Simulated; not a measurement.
Values are calculated unless marked as measured or tabulated.
Rg I, 111 electrons, occupied as [Rn] 5f14 6d10 7s1 (a chosen configuration; the ground configuration is not known).

Code: a radial shooting solver on a logarithmic mesh with Libxc functionals. Model: scalar-relativistic Kohn-Sham, PBEsol, spin-polarised, spherical densities, finite nucleus; open shells are filled with parallel spins first (spin-orbit coupling, left out, can overturn this in heavy ions); Fermi nuclear charge, rms radius 6.05 fm (estimated from 0.836 A^(1/3) + 0.57 fm).

Energy parts (hartree):
| part | energy |
|---|---|
| total | -45770.9999 |
| kinetic | 60081.3368 |
| electron-nucleus | -121563.4963 |
| Hartree | 16372.1043 |
| exchange-correlation | -660.9448 |

Orbitals (lengths in bohr, moments of r in powers of bohr; r(max) is where P^2 peaks; r(90%) holds 90 % of the orbital's charge):
| orbital | occ. | eigenvalue (hartree) | r(max) | <r> | r(90%) | <r^2> |
|---|---|---|---|---|---|---|
| 1s up | 1 | -6887.633 | 0.005405 | 0.009985 | 0.0190 | 0.0001453 |
| 1s down | 1 | -6887.632 | 0.005405 | 0.009985 | 0.0190 | 0.0001453 |
| 2s up | 1 | -1395.567 | 0.03493 | 0.04191 | 0.0663 | 0.002115 |
| 2s down | 1 | -1395.567 | 0.03493 | 0.04191 | 0.0663 | 0.002115 |
| 2p up | 3 | -1055.767 | 0.03225 | 0.04206 | 0.0692 | 0.002181 |
| 2p down | 3 | -1055.767 | 0.03225 | 0.04206 | 0.0692 | 0.002181 |
| 3s up | 1 | -372.8051 | 0.1010 | 0.1093 | 0.161 | 0.01375 |
| 3s down | 1 | -372.8049 | 0.1010 | 0.1093 | 0.161 | 0.01375 |
| 3p up | 3 | -282.0277 | 0.1093 | 0.1187 | 0.178 | 0.01640 |
| 3p down | 3 | -282.0275 | 0.1093 | 0.1187 | 0.178 | 0.01640 |
| 3d up | 5 | -225.7470 | 0.09050 | 0.1095 | 0.169 | 0.01400 |
| 3d down | 5 | -225.7468 | 0.09050 | 0.1095 | 0.169 | 0.01400 |
| 4s up | 1 | -105.6469 | 0.2239 | 0.2333 | 0.333 | 0.06147 |
| 4s down | 1 | -105.6466 | 0.2239 | 0.2333 | 0.333 | 0.06147 |
| 4p up | 3 | -76.26190 | 0.2499 | 0.2612 | 0.376 | 0.07748 |
| 4p down | 3 | -76.26150 | 0.2499 | 0.2612 | 0.376 | 0.07748 |
| 4d up | 5 | -54.84794 | 0.2527 | 0.2698 | 0.397 | 0.08359 |
| 4d down | 5 | -54.84751 | 0.2527 | 0.2698 | 0.397 | 0.08359 |
| 4f up | 7 | -34.80577 | 0.2130 | 0.2564 | 0.390 | 0.07578 |
| 4f down | 7 | -34.80537 | 0.2130 | 0.2564 | 0.390 | 0.07578 |
| 5s up | 1 | -26.92658 | 0.4467 | 0.4613 | 0.648 | 0.2379 |
| 5s down | 1 | -26.92609 | 0.4467 | 0.4613 | 0.648 | 0.2379 |
| 5p up | 3 | -17.16958 | 0.5109 | 0.5331 | 0.754 | 0.3188 |
| 5p down | 3 | -17.16896 | 0.5109 | 0.5331 | 0.754 | 0.3188 |
| 5d up | 5 | -9.41474 | 0.5625 | 0.6027 | 0.868 | 0.4114 |
| 5d down | 5 | -9.41386 | 0.5625 | 0.6027 | 0.868 | 0.4114 |
| 6s up | 1 | -4.62814 | 0.8907 | 0.9507 | 1.34 | 1.007 |
| 6s down | 1 | -4.62718 | 0.8907 | 0.9505 | 1.34 | 1.007 |
| 5f up | 7 | -2.31847 | 0.6259 | 0.7302 | 1.10 | 0.6217 |
| 5f down | 7 | -2.31741 | 0.6259 | 0.7300 | 1.10 | 0.6214 |
| 6p up | 3 | -2.06483 | 1.084 | 1.199 | 1.72 | 1.613 |
| 6p down | 3 | -2.06219 | 1.084 | 1.197 | 1.71 | 1.608 |
| 7s up | 1 | -0.31821 | 2.158 | 2.562 | 3.78 | 7.463 |
| 7s down | 0 | -0.29492 | 2.149 | 2.570 | 3.81 | 7.534 |
| 6d up | 5 | -0.24130 | 1.449 | 1.866 | 2.89 | 4.130 |
| 6d down | 5 | -0.22733 | 1.441 | 1.850 | 2.87 | 4.062 |

The highest occupied level is 6d down at -6.186 eV. The configuration is held as typed, so some empty levels lie below it. The spin density at the nucleus is 1432 e/bohr^3 (1s 4, 2s 1, 3s 0, 4s -0, 5s 0, 6s 1, 7s 1425).

Cost: the run behind this took 0.35 s of wall time on one thread (processor not recorded).
